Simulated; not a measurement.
Consider the redistribution: `O[Si]([SiH3])([SiH3])Cl` + `B[SiH2]F` → `B[Si](O)([SiH3])Cl` + `F[SiH2][SiH3]`.

Calculated with an electronic-structure code (gas phase, PBE0-D4/def2-TZVP geometries, no zero-point term in ΔE). CCSD(T)/CBS is the MP2 limit (def2-TZVPP, def2-QZVPP) plus CCSD(T) − MP2 in def2-TZVPP, frozen cores. DFT in def2-TZVPP. One conformer a species, not always the lowest. Close contacts that the SMILES don't draw, and that count in the energies: Cl···B 2.33 Å in `B[Si](O)([SiH3])Cl`.

```json
{"level": "r2SCAN-D4", "ΔE (kJ/mol)": "2.5", "difference from CCSD(T)/CBS": "-11.0"}
{"level": "PBE0-D4", "ΔE (kJ/mol)": "4.5", "difference from CCSD(T)/CBS": "-9.0"}
{"level": "ωB97X-V", "ΔE (kJ/mol)": "14.0", "difference from CCSD(T)/CBS": "0.5"}
{"level": "ωB97M-V", "ΔE (kJ/mol)": "8.3", "difference from CCSD(T)/CBS": "-5.2"}
{"level": "B2PLYP", "ΔE (kJ/mol)": "11.7", "difference from CCSD(T)/CBS": "-1.8"}
{"level": "PBE", "ΔE (kJ/mol)": "-5.2", "difference from CCSD(T)/CBS": "-18.7"}
{"level": "PBE0", "ΔE (kJ/mol)": "3.4", "difference from CCSD(T)/CBS": "-10.1"}
{"level": "MP2/def2-TZVPP", "ΔE (kJ/mol)": "9.9", "difference from CCSD(T)/CBS": "-3.6"}
{"level": "SCS-MP2/def2-TZVPP", "ΔE (kJ/mol)": "15.9", "difference from CCSD(T)/CBS": "2.4"}
{"level": "CCSD/def2-TZVPP", "ΔE (kJ/mol)": "17.8", "difference from CCSD(T)/CBS": "4.3"}
{"level": "CCSD(T)/def2-TZVPP", "ΔE (kJ/mol)": "12.0", "difference from CCSD(T)/CBS": "-1.5"}
{"level": "HF/def2-QZVPP", "ΔE (kJ/mol)": "42.5", "difference from CCSD(T)/CBS": "29.0"}
{"level": "SCS-MP2/def2-QZVPP", "ΔE (kJ/mol)": "17.0", "difference from CCSD(T)/CBS": "3.5"}
{"level": "HF/CBS(def2)", "ΔE (kJ/mol)": "42.5", "difference from CCSD(T)/CBS": "29.0"}
{"level": "MP2/CBS(def2)", "ΔE (kJ/mol)": "11.4", "difference from CCSD(T)/CBS": "-2.1"}
{"level": "CCSD/CBS(def2)", "ΔE (kJ/mol)": "19.4", "difference from CCSD(T)/CBS": "5.9"}
{"level": "CCSD(T)/CBS", "ΔE (kJ/mol)": "13.5", "difference from CCSD(T)/CBS": "0"}
```

Largest T1 diagnostic among the species: 0.013.

From PBE to PBE0 (25 % exact exchange), in def2-TZVPP and without D4, ΔE moves by +8.6 kJ/mol. In def2-TZVPP, CCSD(T) changes the Hartree–Fock value by −30.4 kJ/mol (the triples alone add −5.9 kJ/mol) and MP2 changes it by −32.5 kJ/mol.

CCSD(T)/CBS has its own doubt, a few kJ/mol and more with outer-core shells, so smaller differences from it don't rank the levels.

Wall times of runs on species here (7 to 12 atoms): PBE0-D4/def2-TZVPP single point (4 runs), 1.1 to 20 s each on 2 to 4 threads; wB97X-V/def2-TZVPP single point (4 runs), 3.2 to 30 s each on 2 to 4 threads; MP2/def2-QZVPP single point (4 runs), 6.5 to 28 s each on 2 to 4 threads, plus one NVIDIA H100 GPU for one of the runs; PBE0-D4/def2-TZVP vibrational analysis (3 runs), 31 s to 3.5 min each on 2 threads, plus one NVIDIA H100 GPU for one of the runs. They ran on Arm Neoverse V2 or Intel Xeon Platinum 8488C (where recorded). Some hosts and some GPUs were shared, and the program was a development build.
